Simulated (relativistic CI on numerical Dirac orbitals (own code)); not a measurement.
## Electric-dipole transitions in Rf⁵⁸⁺

Computed by Dirac-Coulomb-Breit CI, orbitals from a KLI potential per configuration, model QED (radiative potential, 1s self-energy scaled to tabulated hydrogen-like ionisation energies), unscaled Slater integrals (own radial code, finite nucleus).

Configurations in the expansion (outside the closed core [Ar] 3d10): 4s2.4p6.4d10, 4s2.4p6.4d9.4f, 4s2.4p5.4d10.4f, 4s.4p6.4d10.4f, 4s2.4p6.4d9.5s, 4s2.4p6.4d9.5p, 4s2.4p6.4d9.5d, 4s2.4p5.4d10.5s, 4s2.4p6.4d9.5f, 4s2.4p5.4d10.5p, 4s2.4p6.4d9.5g, 4s2.4p6.4d9.6s, 4s2.4p5.4d10.5d, 4s.4p6.4d10.5s, 4s2.4p6.4d9.6p, 4s2.4p5.4d10.5f, 4s2.4p6.4d9.6d, 4p6.4d10.4f2, 4p6.4d9.4f3, 4p5.4d10.4f3, 4p6.4d9.4f2.5s, 4p6.4d9.4f2.5p, 4p6.4d9.4f2.5d. Double excitations out of closed p, d and f shells are left out; levels of such configurations are missing from the list, as are those of other unlisted configurations, and high levels can miss mixing partners. These lack a partner that the ground configuration has and come out too high: 4s2.4p5.4d10.5s, 4s2.4p6.4d9.5f, 4s2.4p5.4d10.5p, 4s2.4p6.4d9.5g, 4s2.4p6.4d9.6s.

| λ vac (Å) | Lower | Upper | A (s⁻¹) | E lower (Ry) | E upper (Ry) |
| --- | --- | --- | --- | --- | --- |
| 6.7438 | 4s2.4p6.4d10 1S_0 [1] | 4s2.4p6.4d9.5f 1P°_1 [93] | 9.09e+13 | 0.000 | 135.127 |
| 7.0886 | 4s2.4p6.4d10 1S_0 [1] | 4s2.4p6.4d9.5f 1P°_1 [84] | 1.30e+14 | 0.000 | 128.554 |
| 8.0339 | 4s2.4p6.4d9.4f 3P°_1 [3] | 4s2.4p6.4d9.5g 3D_2 [101] | 4.24e+13 | 25.233 | 138.661 |
| 8.0430 | 4s2.4p6.4d9.4f 3H°_4 [14] | 4s2.4p6.4d9.5g 3I_5 [116] | 8.41e+13 | 33.031 | 146.330 |
| 8.0489 | 4s2.4p6.4d9.4f 3D°_2 [5] | 4s2.4p6.4d9.5g 3F_3 [104] | 4.62e+13 | 25.753 | 138.970 |
| 8.0546 | 4s2.4p6.4d9.4f 3H°_5 [4] | 4s2.4p6.4d9.5g 3I_6 [102] | 8.37e+13 | 25.628 | 138.764 |
| 8.0617 | 4s2.4p6.4d9.4f 3F°_3 [6] | 4s2.4p6.4d9.5g 3G_4 [105] | 5.76e+13 | 26.082 | 139.118 |
| 8.0638 | 4s2.4p6.4d9.4f 3G°_4 [7] | 4s2.4p6.4d9.5g 3H_5 [106] | 7.11e+13 | 26.149 | 139.155 |
| 8.0707 | 4s2.4p6.4d9.4f 3G°_3 [16] | 4s2.4p6.4d9.5g 3H_4 [124] | 7.30e+13 | 33.927 | 146.837 |
| 8.1840 | 4s2.4p6.4d9.4f 1D°_2 [9] | 4s2.4p6.4d9.5g 1F_3 [107] | 6.19e+13 | 27.836 | 139.183 |
| 8.1897 | 4s2.4p6.4d9.4f 3H°_6 [8] | 4s2.4p6.4d9.5g 3I_7 [103] | 8.53e+13 | 27.699 | 138.969 |
| 8.1937 | 4s2.4p6.4d9.4f 3H°_5 [18] | 4s2.4p6.4d9.5g 3I_6 [122] | 8.51e+13 | 35.520 | 146.735 |
| 8.1998 | 4s2.4p6.4d9.4f 3F°_3 [19] | 4s2.4p6.4d9.5g 3F_4 [126] | 7.27e+13 | 35.882 | 147.015 |
| 8.2027 | 4s2.4p6.4d9.4f 3F°_4 [10] | 4s2.4p6.4d9.5g 3G_5 [108] | 7.14e+13 | 28.324 | 139.417 |
| 8.2041 | 4s2.4p6.4d9.4f 3G°_4 [20] | 4s2.4p6.4d9.5g 3H_5 [127] | 7.84e+13 | 36.008 | 147.082 |
| 8.2121 | 4s2.4p6.4d9.4f 3G°_5 [11] | 4s2.4p6.4d9.5g 3H_6 [109] | 7.64e+13 | 28.532 | 139.499 |
| 8.2153 | 4s2.4p6.4d9.4f 3D°_3 [12] | 4s2.4p6.4d9.5g 1G_4 [110] | 6.62e+13 | 28.616 | 139.540 |
| 24.660 | 4s2.4p6.4d10 1S_0 [1] | 4s2.4p6.4d9.4f 1P°_1 [21] | 1.19e+13 | 0.000 | 36.954 |
| 29.072 | 4s2.4p6.4d9.4f 3H°_5 [4] | 4s2.4p5.4d10.4f 3G_4 [23] | 2.89e+12 | 25.628 | 56.973 |
| 29.095 | 4s2.4p6.4d9.4f 3H°_6 [8] | 4s2.4p5.4d10.4f 3G_5 [26] | 2.79e+12 | 27.699 | 59.019 |

Terms are leading LS components. Brackets give the number of a level in order of energy, since labels repeat. The list gives strong lines, with weight on those to low levels, without lines whose two gauges differ by over a factor of 2.5, among the lowest 400 of 2658 levels, so that lines to higher ones, which can be the strongest, are missing. Levels whose partners in the same complex of configurations lie outside the list can be far off, and so can their lines. Rates are taken at the computed energies, electric ones in the length gauge.

At this charge energies of transitions that change n are usually good to better than 1 %, and those within a shell (Δn = 0) to a few per cent.

LS names give the leading component of a level, which can be under half, so a name can repeat, a term be missing and a line seem to break the LS rules.

Time and hardware: the calculation behind this took 3.2 s (wall time) on one thread of Arm Neoverse V2. The host was shared with other jobs, which can slow a run.
